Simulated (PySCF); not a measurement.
Simulated characterisation data

Theoretical values (PySCF): GIAO PBE0/pcSseg-1 shieldings, coordinates at the GFN2-xTB level. Non-relativistic Hamiltonian, one averaged value for each set of equivalent atoms, a single conformation, isolated molecule.

Referencing at the same level of theory: TMS for ¹H (σ = 31.72 ppm) and ¹³C (σ = 186.93 ppm). Splittings of carbon signals by F and P are missing where no couplings were computed. Where no couplings were computed, multiplicities follow the n + 1 count of equivalent neighbours, and m marks all less simple cases (inequivalent or close neighbours, rings, F or P nearby). Shifts are as computed. Against solution values, carbons near 30 ppm lie about +3 ppm off and those near 130 ppm about +5 ppm. Of 1211 compounds with measured shifts, 218 miss one by over three times the rms of a fit or turn the order of signals round; such compounds aren't used in these exercises.

**1.** `C=N[Si@H](C(C)C)N(C)C`, C$_{6}$H$_{16}$N$_{2}$Si. ¹H NMR (400 MHz, computed): δ 8.80 (m, 1H), 8.71 (m, 1H), 4.96 (d, 1H), 2.56 (s, 6H), 1.24 (d, 3H), 1.04 (m, 1H), 0.95 (m, 3H). ¹³C{¹H} NMR (computed): δ 171.6, 39.6, 19.6, 18.4, 15.9.

**2.** `FC(F)O[C@@H]1C=N1`, C$_{3}$H$_{3}$F$_{2}$NO. ¹H NMR (400 MHz, computed): δ 10.89 (d, 1H), 6.71 (m, 1H), 4.21 (m, 1H). ¹³C{¹H} NMR (computed): δ 181.8 (CH), 123.3 (CH), 54.4 (CH).

**3.** `C1CCN(N(C)[SiH3])CC1`, C$_{6}$H$_{16}$N$_{2}$Si. ¹H NMR (400 MHz, computed): δ 4.55 (s, 3H), 2.80 (s, 3H), 2.74 (m, 4H), 1.64 (m, 4H), 1.29 (m, 2H). ¹³C{¹H} NMR (computed): δ 57.6 (CH2), 43.5 (CH3), 31.7 (CH2), 28.3 (CH2).

Timing: 3 timed runs behind this (PBE0/pcSseg-1 NMR shielding; inputs of 10 to 25 atoms) needed 21 s to 1.8 min of wall time each, on one thread of Arm Neoverse V1 or Intel Xeon at 2.7 GHz (where recorded). Some hosts were shared, so the times are rough.
